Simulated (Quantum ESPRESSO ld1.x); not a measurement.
Problem. Coulomb parameter of the 4f shell of the gadolinium ion Gd3+ in the model configuration [Xe] 4f6 6p1, as a second difference U = [E(n + 0.25) + E(n - 0.25) - 2 E(n)] / (0.25)^2 with all orbitals relaxed. "Bare": the charge of the atom changes with n. "Screened": the 6p shell takes up the change at fixed total charge, which measures U(4f,4f) + U(6p,6p) - 2 U(4f,6p). All-electron calculation, Dirac Kohn-Sham, LDA (Slater exchange, VWN5 correlation), spin-unpolarised, spherical densities, point nucleus; open shells are shared between the two j in proportion to 2j + 1. Program: ld1.x of Quantum ESPRESSO 7.5. Estimate both.

Solution. U(bare) = 20.081 eV, U(screened by 6p) = 9.668 eV.

Cost: 5 timed runs behind this needed 0.89 to 1.8 s of wall time each (median 1.5 s), on one thread (processor not recorded).
